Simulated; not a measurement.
The gadolinium ion Gd2+, 62 electrons, occupied as [Xe] 4f7 5d1.

Method: Dirac Kohn-Sham, PBE, spin-unpolarised, spherical densities, point nucleus; open shells fill j = l - 1/2 first; computed with a radial shooting solver on a logarithmic mesh with Libxc functionals.

Energy parts (hartree):
total: -11279.4970
kinetic: 12302.0795
electron-nucleus: -27680.2518
Hartree: 4348.1894
exchange-correlation: -249.5141

Orbitals (lengths in bohr, moments of r in powers of bohr; r(90%) holds 90 % of the orbital's charge):
| orbital | occ. | eigenvalue (hartree) | <r^2> | r(90%) | <1/r> | <r> |
|---|---|---|---|---|---|---|
| 1s1/2 | 2 | -1839.870 | 0.0006547 | 0.0396 | 71.68 | 0.02190 |
| 2s1/2 | 2 | -304.0348 | 0.01021 | 0.144 | 17.10 | 0.09274 |
| 2p1/2 | 2 | -288.6951 | 0.007417 | 0.128 | 17.07 | 0.07746 |
| 2p3/2 | 4 | -263.1215 | 0.008652 | 0.137 | 15.09 | 0.08430 |
| 3s1/2 | 2 | -67.77819 | 0.06814 | 0.358 | 6.232 | 0.2440 |
| 3p1/2 | 2 | -61.13613 | 0.06349 | 0.351 | 6.146 | 0.2336 |
| 3p3/2 | 4 | -55.89028 | 0.07056 | 0.369 | 5.643 | 0.2467 |
| 3d3/2 | 4 | -44.43178 | 0.05634 | 0.341 | 5.521 | 0.2187 |
| 3d5/2 | 6 | -43.28902 | 0.05831 | 0.347 | 5.396 | 0.2228 |
| 4s1/2 | 2 | -14.04769 | 0.3451 | 0.794 | 2.604 | 0.5528 |
| 4p1/2 | 2 | -11.46258 | 0.3632 | 0.822 | 2.498 | 0.5648 |
| 4p3/2 | 4 | -10.29568 | 0.4018 | 0.864 | 2.327 | 0.5943 |
| 4d3/2 | 4 | -6.03946 | 0.4609 | 0.947 | 2.109 | 0.6302 |
| 4d5/2 | 6 | -5.82855 | 0.4761 | 0.962 | 2.067 | 0.6406 |
| 5s1/2 | 2 | -2.32581 | 1.997 | 1.92 | 1.001 | 1.333 |
| 5p1/2 | 2 | -1.61458 | 2.517 | 2.18 | 0.8845 | 1.490 |
| 5p3/2 | 4 | -1.45397 | 2.837 | 2.31 | 0.8248 | 1.582 |
| 4f5/2 | 6 | -0.83032 | 0.9613 | 1.47 | 1.531 | 0.8575 |
| 4f7/2 | 1 | -0.80261 | 0.9917 | 1.49 | 1.513 | 0.8697 |
| 5d3/2 | 1 | -0.56309 | 6.434 | 3.62 | 0.5488 | 2.346 |
| 6s1/2 | 0 | -0.55089 | 12.94 | 4.87 | 0.3726 | 3.404 |
| 5d5/2 | 0 | -0.54996 | 6.700 | 3.69 | 0.5366 | 2.395 |
| 6p1/2 | 0 | -0.40776 | 18.14 | 5.78 | 0.3132 | 4.029 |
| 6p3/2 | 0 | -0.38715 | 19.80 | 6.02 | 0.2992 | 4.211 |

The highest occupied level is 5d3/2 at -15.323 eV. The density falls to 0.001 e/bohr^3 at r = 3.69 bohr. Summed over all electrons, <r^2> = 42.49 bohr^2, which gives a Langevin (diamagnetic) susceptibility term of -33.6 x 10^-6 cm^3/mol.

Run on one thread of a shared host, so times are rough (Arm Neoverse N1): 0.25 s of CPU time, 0.25 s wall, 14 iterations on 2587 mesh points.
